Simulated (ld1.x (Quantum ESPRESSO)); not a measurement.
Configuration tests for thorium (ultrasoft)

thorium, ultrasoft, made with ld1.x (Quantum ESPRESSO) 7.5 (LDA (PZ), scalar-relativistic). Core [Xe] 4f14 5d10, reference 5f0 6s2 6p6 6d2 7s1.5 7p0.5. Waves: 6s (bound): rcut 1.95, rcutus 2.55 bohr; 7s (bound): rcut 1.95, rcutus 2.55 bohr; 6p (bound): rcut 2.40, rcutus 2.90 bohr; 7p (bound): rcut 2.40, rcutus 2.90 bohr; 6d (bound): rcut 3.85, rcutus 4.35 bohr; 6d channel at 0.05 Ry: rcut 3.85, rcutus 4.35 bohr; 5f (bound, empty): rcut 1.45, rcutus 1.55 bohr; 5f channel at 2.15 Ry: rcut 1.45, rcutus 1.55 bohr. Local part: all-electron potential smoothed inside 3.35 bohr (lloc = -2). Core correction: a·sin(br)/r model core inside 0.95 bohr. Augmentation charge: PSQ, inside the norm-conserving radii.

Energies are relative to the spin-unpolarised reference configuration 5f0 6s2 6p6 6d2 7s1.5 7p0.5; without spin polarisation the order of configurations can differ from experiment. Not all tests gave a result: test run stopped at test 4 of 9 (negative rho).

| valence configuration | charge | ΔE all-electron (eV) | error AE − PS (meV) |
| --- | --- | --- | --- |
| 5f0 6s2 6p6 6d2 7s2 7p0 | 0 | -1.638 | +0.4 |
| 5f0 6s2 6p6 6d2 7s1 7p0 | +1 | 5.456 | -7.9 |
| 5f0 6s2 6p6 6d2 7s0 7p0 | +2 | 17.936 | -32 |

Levels in the configuration 5f0 6s2 6p6 6d2 7s2 7p0:

```tsv
level	all-electron (eV)	pseudo (eV)
6s	-46.163	-46.192
6p	-23.476	-23.508
6d	-3.211	-3.218
7s	-4.573	-4.572
```

The calculation behind this took 3.2 s on one thread (processor not recorded).
